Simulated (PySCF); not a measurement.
CH4F2SSi, SMILES [Si](C)(F)(F)S.

The structure is a stationary point at B3LYP-D3(BJ)/def2-SVP. One conformer was computed; it need not be the lowest.

Two levels are set side by side: PBE/def2-TZVP (PySCF) and r2SCAN/def2-TZVP (PySCF). Same geometry, gas phase. Differences are taken from unrounded values.

```json
[
 {"quantity": "orbital gap (eV)", "PBE": "5.84"},
 {"quantity": "highest occupied level (eV)", "PBE": "-6.71"},
 {"quantity": "lowest empty level (eV)", "PBE": "-0.87"},
 {"quantity": "dipole moment (D)", "PBE": "2.64"},
 {"quantity": "mean polarisability (bohr³)", "PBE": "54.8"}
]
```

These are the PBE values. What does r2SCAN give? (The exact figures need the calculation; the answer reports its results.)


```csv
quantity,r2SCAN,PBE minus r2SCAN
orbital gap (eV),6.51,-0.66
highest occupied level (eV),-7.02,0.31
lowest empty level (eV),-0.51,-0.36
dipole moment (D),2.72,-0.07
mean polarisability (bohr³),53.1,1.7
```

Rough cost on one machine, each run with all the roots and properties that it gave: r2SCAN against PBE about 3 times.
